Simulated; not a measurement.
Steps of a relaxation of C₂H₉BN₂, SMILES `BN(C)CN` with RKS PBE-D4/def2-SVP.

```sh
$ dft run in.yaml --threads 4 --pin off --events-out ev --progress --plain --max-ram 10444MiB
```

```yaml
crystal:
  periodic: [false, false, false]
  atoms:
    - {symbol: B, position_ang: [-0.909000, -0.245100, 1.232400]}
    - {symbol: N, position_ang: [0.284200, 0.127200, 0.379200]}
    - {symbol: C, position_ang: [1.257500, -0.926400, 0.558900]}
    - {symbol: C, position_ang: [0.013200, 0.258600, -1.055000]}
    - {symbol: N, position_ang: [-0.753100, 1.500000, -1.337200]}
    - {symbol: H, position_ang: [-1.312800, 0.564100, 2.060600]}
    - {symbol: H, position_ang: [-1.543000, -1.190700, 1.028500]}
    - {symbol: H, position_ang: [0.963300, -1.893800, 0.189300]}
    - {symbol: H, position_ang: [1.560100, -1.006000, 1.691400]}
    - {symbol: H, position_ang: [2.229000, -0.664400, 0.058600]}
    - {symbol: H, position_ang: [-0.696200, -0.608900, -1.374400]}
    - {symbol: H, position_ang: [0.882600, 0.249300, -1.654600]}
    - {symbol: H, position_ang: [-1.748100, 1.508000, -0.887200]}
    - {symbol: H, position_ang: [-0.240500, 2.298900, -0.861800]}
basis:
  gaussian: {orbitals: def2-SVP}
hamiltonian: {xc: pbe, dispersion: d4}
relax: {f_tol: 0.03, max_steps: 200}
```

Positions (Å) and forces (eV/Å) along the path, 10 of 26 steps:

```xyz
14
step=1 energy=-5863.3884 eV
B    -0.909   -0.245    1.232    1.255    2.544   -0.660
N     0.284    0.127    0.379   -0.117   -0.494    0.202
C     1.258   -0.926    0.559    1.818    0.953    2.372
C     0.013    0.259   -1.055   -4.636    0.345    1.380
N    -0.753    1.500   -1.337   -0.727    0.561    0.890
H    -1.313    0.564    2.061    0.203   -0.234    0.147
H    -1.543   -1.191    1.028   -0.723   -1.649   -0.312
H     0.963   -1.894    0.189   -0.440   -1.380   -0.355
H     1.560   -1.006    1.691   -0.494   -0.133   -1.495
H     2.229   -0.664    0.059   -0.300    0.012    0.048
H    -0.696   -0.609   -1.374    0.915    0.688   -0.141
H     0.883    0.249   -1.655    1.797   -0.072   -0.804
H    -1.748    1.508   -0.887    2.041   -0.278   -0.786
H    -0.240    2.299   -0.862   -0.591   -0.863   -0.485
14
step=4 energy=-5863.9010 eV rejected
B    -0.875   -0.157    1.242   -0.268   -0.160    0.199
N     0.282    0.118    0.417    0.495    0.178   -1.060
C     1.263   -0.955    0.585    0.032    0.059    0.201
C    -0.048    0.306   -1.045    0.291   -0.679    0.709
N    -0.778    1.479   -1.341   -0.483    0.930   -0.054
H    -1.202    0.595    2.152   -0.053   -0.089   -0.019
H    -1.516   -1.190    1.022   -0.147    0.056    0.079
H     0.924   -1.954    0.207   -0.009   -0.030   -0.024
H     1.525   -1.077    1.658    0.014   -0.026   -0.013
H     2.207   -0.687    0.060   -0.046   -0.016   -0.023
H    -0.618   -0.572   -1.456    0.075   -0.013    0.080
H     0.927    0.326   -1.582    0.057   -0.034    0.082
H    -1.751    1.445   -1.013   -0.002   -0.115   -0.055
H    -0.354    2.296   -0.878    0.043   -0.062   -0.100
14
step=5 energy=-5863.9341 eV
B    -0.874   -0.171    1.228   -0.022   -0.011   -0.012
N     0.287    0.116    0.380    0.017   -0.015   -0.046
C     1.267   -0.950    0.588    0.011    0.002    0.030
C    -0.049    0.297   -1.047   -0.001    0.022    0.039
N    -0.783    1.507   -1.349   -0.017    0.033    0.136
H    -1.216    0.582    2.131    0.022   -0.043   -0.027
H    -1.516   -1.212    1.045   -0.010    0.078    0.001
H     0.935   -1.959    0.227    0.001    0.000   -0.008
H     1.515   -1.049    1.667   -0.001    0.002    0.002
H     2.217   -0.696    0.068   -0.017    0.006   -0.023
H    -0.633   -0.570   -1.457    0.004    0.004    0.005
H     0.918    0.310   -1.600    0.005   -0.001    0.018
H    -1.745    1.464   -0.988   -0.002   -0.048   -0.050
H    -0.337    2.300   -0.864    0.009   -0.029   -0.066
14
step=8 energy=-5863.9870 eV
B    -0.874   -0.134    1.210   -0.101    0.010   -0.040
N     0.308    0.115    0.385    0.030   -0.064   -0.126
C     1.282   -0.957    0.597    0.062    0.094    0.058
C    -0.029    0.292   -1.040    0.042   -0.138    0.114
N    -0.809    1.473   -1.317   -0.047    0.092   -0.057
H    -1.132    0.551    2.188    0.133   -0.139    0.150
H    -1.633   -1.065    0.918   -0.115    0.183   -0.114
H     0.929   -1.964    0.250    0.016    0.022    0.018
H     1.545   -1.046    1.672    0.004    0.011    0.020
H     2.220   -0.724    0.047    0.011    0.000    0.006
H    -0.583   -0.591   -1.455   -0.007   -0.016   -0.010
H     0.940    0.345   -1.588   -0.010    0.008   -0.016
H    -1.779    1.387   -0.991   -0.013   -0.046   -0.001
H    -0.397    2.289   -0.846   -0.005   -0.016   -0.002
14
step=14 energy=-5865.2377 eV
B    -0.950   -0.120    1.216   -0.208    0.039    0.119
N     0.121   -0.138    0.306   -0.075   -0.331    0.269
C     1.338   -0.862    0.646    0.163   -0.021   -0.082
C    -0.085    0.175   -1.129    0.065   -0.049   -0.026
N    -0.799    1.398   -1.372   -0.139   -0.136   -0.132
H    -0.714   -0.180    2.424   -0.090   -0.243   -0.302
H    -2.104   -0.110    0.778    0.221    0.416    0.173
H     1.235   -1.923    0.318    0.184    0.007    0.029
H     1.500   -0.870    1.741   -0.077    0.040   -0.006
H     2.249   -0.453    0.157   -0.061    0.132   -0.047
H    -0.625   -0.662   -1.625    0.005   -0.002   -0.052
H     0.918    0.244   -1.605    0.026   -0.061    0.047
H    -1.744    1.316   -0.983   -0.116    0.019   -0.023
H    -0.352    2.154   -0.844    0.102    0.192    0.032
14
step=20 energy=-5865.5130 eV
B    -0.865    0.100    1.314   -0.008    0.088   -0.015
N     0.090   -0.200    0.335   -0.017   -0.017    0.032
C     1.285   -0.985    0.612    0.037   -0.073    0.008
C    -0.005    0.191   -1.099   -0.054    0.072   -0.075
N    -0.949    1.212   -1.452   -0.021    0.044    0.222
H    -0.675   -0.306    2.446   -0.028    0.009   -0.023
H    -1.855    0.761    1.037    0.094   -0.082    0.029
H     1.329   -1.895   -0.034    0.004    0.098    0.068
H     1.295   -1.308    1.673   -0.011    0.046   -0.122
H     2.208   -0.390    0.410   -0.074   -0.077    0.008
H    -0.233   -0.732   -1.688    0.040    0.083    0.048
H     1.015    0.514   -1.416   -0.056   -0.003    0.020
H    -1.903    0.928   -1.181    0.173    0.071   -0.059
H    -0.749    2.082   -0.928   -0.078   -0.258   -0.142
14
step=21 energy=-5865.5260 eV
B    -0.835    0.146    1.331   -0.025    0.012   -0.028
N     0.098   -0.189    0.345    0.022    0.006   -0.020
C     1.264   -1.023    0.600    0.010    0.017   -0.004
C     0.024    0.228   -1.084   -0.012   -0.015   -0.023
N    -0.976    1.178   -1.456   -0.002   -0.033    0.017
H    -0.666   -0.257    2.465    0.025   -0.032    0.002
H    -1.805    0.825    1.052    0.008    0.027    0.012
H     1.259   -1.930   -0.047   -0.013    0.000    0.021
H     1.282   -1.342    1.657   -0.008   -0.010    0.005
H     2.206   -0.473    0.377   -0.008   -0.004    0.004
H    -0.110   -0.697   -1.693    0.015    0.006    0.002
H     1.027    0.631   -1.357    0.001    0.004    0.010
H    -1.916    0.826   -1.239    0.003    0.001   -0.006
H    -0.864    2.048   -0.922   -0.015    0.019    0.006
14
step=22 energy=-5865.5244 eV rejected
B    -0.809    0.185    1.342    0.032    0.206   -0.005
N     0.105   -0.180    0.349    0.046   -0.063   -0.078
C     1.239   -1.063    0.589   -0.039    0.012   -0.029
C     0.056    0.267   -1.072    0.045    0.014   -0.089
N    -1.013    1.134   -1.464   -0.038   -0.018    0.036
H    -0.652   -0.238    2.471    0.001   -0.062    0.003
H    -1.717    0.960    1.089    0.011   -0.112    0.009
H     1.185   -1.967   -0.059    0.001   -0.006    0.012
H     1.255   -1.384    1.644   -0.003   -0.019    0.053
H     2.203   -0.555    0.357   -0.033    0.013    0.006
H     0.036   -0.660   -1.707   -0.018    0.212    0.122
H     1.037    0.766   -1.291   -0.218   -0.087    0.018
H    -1.933    0.697   -1.302    0.201    0.055   -0.002
H    -1.005    2.007   -0.917    0.012   -0.145   -0.059
14
step=24 energy=-5865.5300 eV
B    -0.801    0.195    1.342   -0.036   -0.068   -0.007
N     0.107   -0.176    0.345    0.014    0.014   -0.017
C     1.239   -1.058    0.593   -0.003    0.007   -0.009
C     0.053    0.266   -1.076    0.016   -0.015   -0.021
N    -1.007    1.141   -1.465   -0.046    0.023    0.019
H    -0.643   -0.252    2.463    0.015    0.026   -0.003
H    -1.738    0.927    1.087    0.021    0.015    0.006
H     1.185   -1.969   -0.046   -0.002    0.011    0.007
H     1.254   -1.369    1.652    0.002   -0.003    0.006
H     2.202   -0.551    0.357   -0.010   -0.006    0.004
H     0.016   -0.656   -1.706   -0.002    0.060    0.035
H     1.033    0.752   -1.306   -0.065   -0.021    0.010
H    -1.926    0.711   -1.296    0.093    0.025    0.001
H    -0.988    2.011   -0.916    0.002   -0.068   -0.032
14
step=26 energy=-5865.5308 eV
B    -0.804    0.190    1.339    0.002   -0.006    0.003
N     0.107   -0.177    0.343    0.002   -0.004    0.007
C     1.238   -1.058    0.592   -0.002    0.002   -0.003
C     0.054    0.267   -1.077   -0.002    0.002   -0.002
N    -1.007    1.140   -1.466   -0.010    0.005    0.001
H    -0.640   -0.248    2.463    0.000    0.003   -0.005
H    -1.735    0.930    1.086   -0.004    0.003    0.003
H     1.185   -1.969   -0.046    0.000   -0.001    0.000
H     1.251   -1.370    1.652    0.002   -0.002    0.002
H     2.201   -0.551    0.358    0.001    0.000    0.001
H     0.018   -0.653   -1.707   -0.001    0.003    0.001
H     1.030    0.754   -1.305   -0.004    0.001    0.000
H    -1.922    0.709   -1.288    0.004   -0.010   -0.006
H    -0.989    2.007   -0.916    0.012    0.002   -0.002
```

Hardware: 4 threads of an AMD EPYC 9R45 on a shared host. Wall time 14 s, peak host memory 0.17 GiB.
